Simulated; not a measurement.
Cl₂HNbOS, SMILES `[OH][Nb](=[S])([Cl])[Cl]`. Total charge 0; spin multiplicity 1. Nb: def2 effective core potential.

```csv
atom,x (Å),y (Å),z (Å)
O1,-0.022,0.478,-1.431
Nb2,-0.050,0.016,0.372
S3,0.712,-1.960,0.562
Cl4,1.288,1.430,1.553
Cl5,-2.190,0.051,1.147
H6,0.263,-0.014,-2.204
```

(1) What are the harmonic wavenumbers in cm⁻¹ at PBE0-D4/def2-TZVP (finite differences of forces, unscaled)? (Best estimate.)

(2) Is this a minimum?

(3) Give the ideal-gas thermochemistry at 298.15 K and 1 bar (rigid rotor, harmonic oscillator; point group Cs, symmetry number 1).

(4) Rotational constants (cm⁻¹)?

Results:

(1) The program gave: 110, 143, 145, 163, 201, 397, 408, 456, 540, 594, 759, 3897.

(2) Yes, all 12 modes are real.

(3) Zero-point energy 46.7 kJ/mol; H(298) − E = 68.5 kJ/mol; entropy 370.7 J/(mol·K), of which translation 175.7, rotation 122.4, vibration 72.7; G(298) − E = -42.0 kJ/mol.

(4) 0.05363, 0.04703, 0.03679.

Wall times of runs on this molecule (6 atoms): PBE0-D4/def2-TZVP relaxation, 18 s; PBE0-D4/def2-TZVP vibrational analysis, 1.8 min. They ran on 4 threads of Arm Neoverse V2. The hosts were shared with other jobs. The program was a development build.
